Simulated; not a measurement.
Rg LXI, configuration [Kr] 4d10 5s2 5p3 (not the ground configuration).

All-electron calculation, Dirac Kohn-Sham, BLYP, spin-unpolarised, spherical densities, finite nucleus; open shells are shared between the two j in proportion to 2j + 1; Fermi nuclear charge, rms radius 6.05 fm (estimated from 0.836 A^(1/3) + 0.57 fm). Program: a radial shooting solver on a logarithmic mesh with Libxc functionals.

Energy parts (hartree):
total: -43360.4657
kinetic: 62463.5116
electron-nucleus: -113841.7855
Hartree: 8564.4340
exchange-correlation: -546.6258

Orbitals (lengths in bohr, moments of r in powers of bohr; <r^-3> diverges for s and p1/2):
orbital,occ.,eigenvalue (hartree),<r>,<r^4>,<r^-3>,small-component weight
1s1/2,2,-6984.008,0.009997,6.627e-08,-,2.01e-01
2s1/2,2,-1510.301,0.04100,7.995e-06,-,4.95e-02
2p1/2,2,-1474.889,0.03187,4.176e-06,-,5.02e-02
2p3/2,4,-1096.549,0.04508,0.00001221,71530,3.81e-02
3s1/2,2,-491.8850,0.1079,0.0002798,-,1.76e-02
3p1/2,2,-474.7535,0.09979,0.0002253,-,1.77e-02
3p3/2,4,-382.0837,0.1225,0.0004761,19800,1.42e-02
3d3/2,4,-355.5593,0.1045,0.0002850,3567,1.40e-02
3d5/2,6,-339.4672,0.1107,0.0003439,2399,1.33e-02
4s1/2,2,-215.0394,0.2221,0.004402,-,7.60e-03
4p1/2,2,-206.9709,0.2166,0.004140,-,7.54e-03
4p3/2,4,-176.8201,0.2520,0.007381,6784,6.31e-03
4d3/2,4,-164.5895,0.2397,0.006444,1238,6.10e-03
4d5/2,6,-159.3032,0.2486,0.007362,810.2,5.85e-03
4f5/2,0,-144.9282,0.2222,0.004879,232.3,5.49e-03
4f7/2,0,-143.2103,0.2262,0.005177,212.1,5.39e-03
5s1/2,2,-117.3581,0.3923,0.04005,-,3.85e-03
5p1/2,1,-113.4037,0.3909,0.04024,-,3.79e-03
5p3/2,2,-101.0559,0.4390,0.06322,2884,3.32e-03
6s1/2,0,-74.21641,0.6177,0.2389,-,2.28e-03

The highest occupied level is 5p3/2 at -2749.9 eV. The configuration is held as typed, so some empty levels lie below it. The density falls to 0.001 e/bohr^3 at r = 0.98 bohr. The electron density at the nucleus is 3.208e+07 e/bohr^3. Summed over all electrons, <r^2> = 2.421 bohr^2, which gives a Langevin (diamagnetic) susceptibility term of -1.92 x 10^-6 cm^3/mol.

The calculation behind this took 0.11 s of wall time on one thread (processor not recorded).
